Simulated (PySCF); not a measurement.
# J couplings in `N(=C)[Si@@H]([TeH])[SiH2]N`, CH$_{8}$N$_{2}$Si$_{2}$Te

Geometry (Å), atoms numbered from 1 in this order:
```xyz
14

C    -2.525   -1.510    0.905
N    -1.520   -0.761    1.061
Si   -0.774    0.160   -0.242
Te   -0.867    2.537    0.578
Si    1.483   -0.482   -0.448
N     2.438    0.950   -0.246
H    -3.059   -1.657   -0.059
H    -2.937   -2.077    1.762
H    -1.553    0.009   -1.522
H     0.173    2.996   -0.639
H     1.709   -1.606    0.524
H     1.752   -1.026   -1.816
H     2.235    1.545    0.552
H     3.437    0.910   -0.420
```

Method: indirect couplings at PBE0/pcJ-1 (dyall-v2z on Te, pcJ-1 with s functions decontracted on Si), isolated molecule, finite nuclei, PBE0-D3(BJ)/def2-SVP geometry; PySCF 2.14 with density-fitted X2C routines.

Non-relativistic values:
```csv
coupling,atoms,J (Hz)
"1J(125Te,29Si)",Te4 – Si3,-218.9
"1J(125Te,1H)",Te4 – H10,5.3
"2J(125Te,15N)",Te4 – N2,30.2
"2J(125Te,29Si)",Te4 – Si5,-4.0
"2J(125Te,1H)",Te4 – H9,-19.4
"3J(125Te,13C)",Te4 – C1,-11.6
"3J(125Te,15N)",Te4 – N6,-2.8
"3J(125Te,1H)",Te4 – H11,2.0
"4J(125Te,1H)",Te4 – H7,3.5
```

**Question.** What do two-component X2C with spin–orbit coupling give?

**Answer.** 
| coupling | atoms | with spin–orbit (Hz) |
| --- | --- | --- |
| 1J(125Te,29Si) | Te4 – Si3 | -331.1 |
| 1J(125Te,1H) | Te4 – H10 | 254.2 |
| 2J(125Te,15N) | Te4 – N2 | 32.3 |
| 2J(125Te,29Si) | Te4 – Si5 | -12.3 |
| 2J(125Te,1H) | Te4 – H9 | -6.1 |
| 3J(125Te,13C) | Te4 – C1 | -10.3 |
| 3J(125Te,15N) | Te4 – N6 | -6.1 |
| 3J(125Te,1H) | Te4 – H11 | 2.9 |
| 4J(125Te,1H) | Te4 – H7 | 3.3 |

The largest listed coupling, 1J(125Te,29Si), ends at 1.51 times its non-relativistic value. Couplings to Si carry a basis uncertainty of about 7 % in this double-zeta set.

Timing: of two timed runs behind this (inputs of 14 atoms), the shorter needed 6.6 min of wall time and the longer 9.7 min, on one thread of Arm Neoverse V1. The hosts were shared, so the times are rough.
